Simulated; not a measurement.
Question: Charge is removed step by step from the 1s level of the zirconium ion Zr17+, starting from [Ar] 3d5. Method: scalar-relativistic Kohn-Sham, BLYP, spin-unpolarised, spherical densities, point nucleus; computed with a radial shooting solver on a logarithmic mesh with Libxc functionals. At the starting occupation the eigenvalue is -18377.0 eV. Estimate the energy to remove one whole electron from this level, the eigenvalue at the end, and how far E(n) bends from a straight line.

Answer: Delta-SCF 18646.1 eV; final eigenvalue -18926.6 eV; the deviation from the straight line is -68.750 eV at 0.5 electron removed, the largest on the grid computed. Slater's transition state (half an electron removed) gives 18653.5 eV. Integrating minus the eigenvalue over the occupation (Janak's theorem) gives 18653.0 eV. In this scalar-relativistic scheme the density is built from large components alone, so the theorem holds only approximately. The mean slope of the eigenvalue, de/dn, is 550 eV per electron.

Cost: 5 timed runs behind this took 0.06 to 0.07 s of wall time each (median 0.07 s), on one thread (processor not recorded).
